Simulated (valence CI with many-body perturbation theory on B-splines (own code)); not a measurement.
## Ac⁵⁷⁺: calculated level list

Calculated by valence CI with perturbative core correlation (CI+MBPT): four valence electrons over a frozen Dirac-Fock core [Ar] 3d10, a basis of 11 s, 11 p, 10 d, 8 f, 5 g, 2 h functions for each j, with the one-electron correlation potential Σ1, the two-electron term Σ2, the three-electron term Σ3, Breit, model QED; selected CI, second order for the rest, scaled by the run's own slope (own B-spline code, finite nucleus).

No measured spectrum was set against this ion. As an estimate, large intervals hold to a few tenths of a per cent, small ones and those within an open d or f shell to about a per cent. Among the levels kept, up to 450 cm⁻¹ of a level comes from second order outside the variational space, and about a tenth of that is noise between levels of different J, which matters for small intervals.

Levels 1 to 45 of 182, with energies above the lowest level, (4s^2 4p1/2^2) J=0. "Leading %" is the weight of the configuration and term that name the level; weights of strongly mixed levels are sums over their largest components and can fall short. In the jj column 3d3/2^4 stands for four electrons in 3d with j = 3/2. Lifetimes count E1, E2, E3, M1 and M2 decay at the calculated energies, and are blank where another channel may lead or the interval is too uncertain; long ones can be off by a factor of two.

```tsv
No.	Configuration	Term	J	E (Ry)	Leading %	g	Leading jj	Lifetime
1	4s2.4p2	3P	0	0.000	68		4s^2 4p1/2^2 (100 %)	
2	4s2.4p2	3P	1	18.683	100	1.494	4s^2 4p1/2 4p3/2 (100 %)	9.91 ns
3	4s2.4p2	1D	2	19.089	65	1.165	4s^2 4p1/2 4p3/2 (100 %)	131 ns
4	4s.4p3	3P°	2	28.801	48	1.525	4s 4p1/2^2 4p3/2 (98 %)	21.8 ps
5	4s.4p3	3D°	1	30.191	32	1.101	4s 4p1/2^2 4p3/2 (94 %)	590 fs
6	4s2.4p.4d	3F°	2	33.891	75	0.755	4s^2 4p1/2 4d3/2 (99 %)	28.7 ps
7	4s2.4p.4d	3D°	1	35.718	49	0.845	4s^2 4p1/2 4d3/2 (94 %)	158 fs
8	4s2.4p2	3P	2	38.088	65	1.319	4s^2 4p3/2^2 (99 %)	2.86 ns
9	4s2.4p.4d	3P°	2	38.766	46	1.289	4s^2 4p1/2 4d5/2 (98 %)	1.31 ps
10	4s2.4p.4d	3F°	3	38.858	50	1.109	4s^2 4p1/2 4d5/2 (98 %)	1.78 ps
11	4s2.4p2	1S	0	38.967	68		4s^2 4p3/2^2 (99 %)	2.68 ns
12	4s.4p2.4d	3D	1	44.126	45	0.453	4s 4p1/2^2 4d3/2 (99 %)	9.48 ps
13	4s.4p2.4d	3D	2	44.501	30	1.128	4s 4p1/2^2 4d3/2 (98 %)	9.47 ps
14	4s.4p3	3D°	2	47.086	49	1.549	4s 4p1/2 4p3/2^2 (98 %)	1.29 ps
15	4s.4p3	3D°	3	47.952	97	1.320	4s 4p1/2 4p3/2^2 (97 %)	1.63 ps
16	4s.4p3	3P°	0	48.498	95		4s 4p1/2 4p3/2^2 (95 %)	814 fs
17	4s.4p2.4d	3D	3	48.747	36	1.343	4s 4p1/2^2 4d5/2 (98 %)	1.65 ps
18	4s.4p3	3P°	1	49.238	43	1.297	4s 4p1/2 4p3/2^2 (95 %)	468 fs
19	4s.4p3	1D°	2	49.374	70	1.084	4s 4p1/2 4p3/2^2 (92 %)	335 fs
20	4s.4p3	3S°	1	49.514	35	1.345	4s 4p1/2 4p3/2^2 (98 %)	260 fs
21	4s.4p2.4d	3F	2	49.518	27	1.032	4s 4p1/2^2 4d5/2 (97 %)	1.55 ps
22	4s2.4p.4d	3D°	2	54.125	49	1.051	4s^2 4p3/2 4d3/2 (91 %)	180 fs
23	4s2.4p.4d	3F°	3	54.289	47	1.085	4s^2 4p3/2 4d3/2 (96 %)	256 fs
24	4s2.4p.4d	3P°	1	54.309	55	1.103	4s^2 4p3/2 4d3/2 (95 %)	211 fs
25	4s2.4p.4d	3P°	0	54.311	95		4s^2 4p3/2 4d3/2 (95 %)	222 fs
26	4s2.4p.4f	3G	3	55.187	72	0.818	4s^2 4p1/2 4f5/2 (98 %)	2.17 ps
27	4s2.4p.4f	3F	2	55.775	46	0.876	4s^2 4p1/2 4f5/2 (98 %)	2.15 ps
28	4s2.4p.4f	3D	3	56.743	51	1.196	4s^2 4p1/2 4f7/2 (97 %)	2.53 ps
29	4s2.4p.4f	3G	4	56.766	42	1.080	4s^2 4p1/2 4f7/2 (98 %)	3.37 ps
30	4s2.4p.4d	3F°	4	57.091	99	1.243	4s^2 4p3/2 4d5/2 (99 %)	6.13 ns
31	4s2.4p.4d	3P°	2	57.592	44	1.234	4s^2 4p3/2 4d5/2 (97 %)	2.33 ps
32	4s2.4p.4d	3D°	3	58.762	62	1.204	4s^2 4p3/2 4d5/2 (96 %)	673 fs
33	4s2.4p.4d	1P°	1	59.078	63	1.070	4s^2 4p3/2 4d5/2 (97 %)	1.06 ps
34	4p4	3P	2	59.419	59	1.304	4p1/2^2 4p3/2^2 (87 %)	396 fs
35	4p4	1S	0	60.195	56		4p1/2^2 4p3/2^2 (87 %)	413 fs
36	4s.4p2.4d	5D	0	61.939	82		4s 4p1/2 4p3/2 4d3/2 (95 %)	4.57 ps
37	4s.4p2.4d	5D	1	61.956	51	1.132	4s 4p1/2 4p3/2 4d3/2 (99 %)	8.45 ps
38	4s.4p2.4d	5F	2	62.007	44	1.083	4s 4p1/2 4p3/2 4d3/2 (95 %)	1.86 ps
39	4s.4p2.4d	5F	3	62.280	43	1.133	4s 4p1/2 4p3/2 4d3/2 (97 %)	6.79 ps
40	4s.4p2.4d	3G	4	63.083	31	1.162	4s 4p1/2 4p3/2 4d3/2 (95 %)	16.0 ps
41	4s.4p2.4d	3F	2	63.759	64	0.919	4s 4p1/2 4p3/2 4d3/2 (93 %)	428 fs
42	4s.4p2.4d	3D	3	64.076	31	1.253	4s 4p1/2 4p3/2 4d3/2 (94 %)	237 fs
43	4s.4p2.4d	3P	1	64.137	23	1.403	4s 4p1/2 4p3/2 4d3/2 (98 %)	240 fs
44	4s.4p2.4d	3D	2	64.214	29	1.380	4s 4p1/2 4p3/2 4d3/2 (94 %)	199 fs
45	4s.4p2.4d	3D	1	64.361	39	1.098	4s 4p1/2 4p3/2 4d3/2 (97 %)	267 fs
```

The ionisation energy to 4s2.4p 2P°_1/2 of the next ion comes out as 3813.2 eV (NIST: 3811 ± 6 eV (theoretical)). All 182 levels together are meant to be complete up to 89.068 Ry.

Cost: the calculation behind this took 2.3 min of wall time on one thread of Arm Neoverse V2. The host was shared with other jobs.
